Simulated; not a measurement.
Species: Md XCIX. Configuration: [He] 2s1 (the NIST ground configuration).

Calculated with a radial shooting solver on a logarithmic mesh with Libxc functionals: scalar-relativistic Kohn-Sham, PBE, spin-unpolarised, spherical densities, point nucleus; without spin polarisation the odd electron is poorly described.

Energy parts (hartree):
part                       energy
total                 -13626.7354
kinetic                19929.2705
electron-nucleus      -33689.1979
Hartree                  229.7883
exchange-correlation     -96.5964

Orbitals (lengths in bohr, moments of r in powers of bohr; r(max) is where P^2 peaks):
orbital  occ.  eigenvalue (hartree)    r(max)  <1/r>      <r^2>
1s          2             -5948.230  0.006727  148.6  0.0001958
2s          1             -1525.991   0.04049  36.36   0.002716

The highest occupied level is 2s at -41524 eV. For comparison, the ionisation energy in NIST's Atomic Spectra Database is 41548 eV (theoretical). In exact Kohn-Sham theory the highest level is minus the ionisation energy, but local and semilocal functionals leave it too shallow, through self-interaction and a potential that decays too fast; potentials with the right tail come closer.

Beside tabulated values, note that scalar-relativistic runs lack spin-orbit coupling.

Cost: the run behind this needed 0.03 s of wall time on one thread (processor not recorded).
